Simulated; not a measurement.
Results of a calculation; reference values are marked as such.
Species: the plutonium ion Pu17+. Configuration: [Xe] 4f14 5d9 (the NIST ground configuration).

Code: a radial shooting solver on a logarithmic mesh with Libxc functionals. Model: scalar-relativistic Kohn-Sham, PBE, spin-unpolarised, spherical densities, point nucleus.

Energy parts (Ry):
| part | energy |
|---|---|
| total | -58971.0895 |
| kinetic | 70154.5023 |
| electron-nucleus | -148139.2219 |
| Hartree | 19970.6177 |
| exchange-correlation | -956.9876 |

Orbitals (lengths in bohr, moments of r in powers of bohr):
orbital  occ.  eigenvalue (Ry)       <r^4>
1s          2        -9021.372   1.737e-07
2s          2        -1720.292  0.00002355
2p          6        -1421.075  0.00002199
3s          2        -455.3201   0.0008294
3p          6        -372.7487    0.001008
3d         10        -303.8515   0.0007802
4s          2        -135.0457     0.01649
4p          6        -108.0685     0.02313
4d         10        -81.87155     0.02869
4f         14        -54.45018     0.03119
5s          2        -47.86964      0.2685
5p          6        -39.16098      0.4168
5d          9        -30.06008      0.6874

The highest occupied level is 5d at -408.99 eV. The density falls to 0.001 e/bohr^3 at r = 1.87 bohr. For comparison, the ionisation energy in NIST's Atomic Spectra Database is 416 eV (theoretical). In exact Kohn-Sham theory the highest level is minus the ionisation energy; the functional's error, spin-orbit coupling or QED terms that a run lacks, the filling of open shells and the uncertainty of a tabulated value can all part the two. Summed over all electrons, <r^2> = 15.07 bohr^2, which gives a Langevin (diamagnetic) susceptibility term of -11.9 x 10^-6 cm^3/mol.

Beside tabulated values, note that spin-unpolarised runs miss the spin-polarisation part of the exchange energy of open shells, and scalar-relativistic runs lack spin-orbit coupling.

Timing: the calculation behind this took 0.21 s of wall time on one thread (processor not recorded).
